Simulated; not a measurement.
H$_{3}$O$_{4}$Si− (`[O-][Si](O)(O)O`). Total charge -1; spin multiplicity 1.

```json
{"atom": "O1", "x (Å)": "0.897", "y (Å)": "1.141", "z (Å)": "-0.782"}
{"atom": "Si2", "x (Å)": "0.050", "y (Å)": "0.063", "z (Å)": "-0.043"}
{"atom": "O3", "x (Å)": "0.608", "y (Å)": "-1.518", "z (Å)": "-0.197"}
{"atom": "O4", "x (Å)": "-1.557", "y (Å)": "-0.048", "z (Å)": "-0.536"}
{"atom": "O5", "x (Å)": "-0.073", "y (Å)": "0.266", "z (Å)": "1.624"}
{"atom": "H6", "x (Å)": "1.208", "y (Å)": "-1.532", "z (Å)": "-0.945"}
{"atom": "H7", "x (Å)": "-1.762", "y (Å)": "0.763", "z (Å)": "-1.006"}
{"atom": "H8", "x (Å)": "0.629", "y (Å)": "0.865", "z (Å)": "1.885"}
```

(1) What are the harmonic wavenumbers in cm⁻¹ at PBE0-D4/def2-TZVPD (finite differences of forces, unscaled)? (An estimate is asked.)

(2) Is this a minimum?

(3) Give the ideal-gas thermochemistry at 298.15 K and 1 bar (rigid rotor, harmonic oscillator; point group C3, symmetry number 3).

(4) And at 400, 500, 600, 800 and 1000 K?

(5) Rotational constants (cm⁻¹)?

Answers

(1) The program gave: 130, 130, 151, 310, 310, 355, 393, 393, 725, 813, 814, 909, 909, 936, 1140, 3916, 3916, 3916.

(2) Yes, all 18 modes are real.

(3) Zero-point energy 120.6 kJ/mol; H(298) − E = 141.6 kJ/mol; entropy 330.2 J/(mol·K), of which translation 165.7, rotation 99.7, vibration 64.9; G(298) − E = 43.2 kJ/mol.

(4) 
```
T (K)  H − E (kJ/mol)  S (J/mol/K)  G − E (kJ/mol)
  400           153.2        363.5             7.8
  500           165.8        391.5           -30.0
  600           179.2        416.0           -70.4
  800           207.7        456.9          -157.8
 1000           237.6        490.3          -252.6
```

(5) 0.1345, 0.1345, 0.1341.

Wall times of runs on this molecule (8 atoms): PBE0-D4/def2-TZVPD relaxation, 62 s; PBE0-D4/def2-TZVPD vibrational analysis, 3.2 min. They ran on 2 threads (processor not recorded). The program was a development build.
